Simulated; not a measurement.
The numbers below are computed, except where a source is named.
Po83+, configuration 1s1.

Level of theory: scalar-relativistic Kohn-Sham, PBE, spin-unpolarised, spherical densities, point nucleus; without spin polarisation the odd electron is poorly described (a radial shooting solver on a logarithmic mesh with Libxc functionals).

Energy parts (eV):
total: -107117.53
kinetic: 135569.09
electron-nucleus: -242827.48
Hartree: 844.97
exchange-correlation: -704.11

Orbitals (lengths in bohr, moments of r in powers of bohr; r(max) is where P^2 peaks):
| orbital | occ. | eigenvalue (eV) | r(max) |
|---|---|---|---|
| 1s | 1 | -106453.2 | 0.009410 |

The highest occupied level is 1s at -106453 eV. For comparison, the ionisation energy in NIST's Atomic Spectra Database is 106983.4 eV (theoretical). In exact Kohn-Sham theory the highest level is minus the ionisation energy; the functional's error, spin-orbit coupling or QED terms that a run lacks, the filling of open shells and the uncertainty of a tabulated value can all part the two.

Beside tabulated values, note that scalar-relativistic runs lack spin-orbit coupling.

Cost: the run behind this needed 0.02 s of wall time on one thread (processor not recorded).
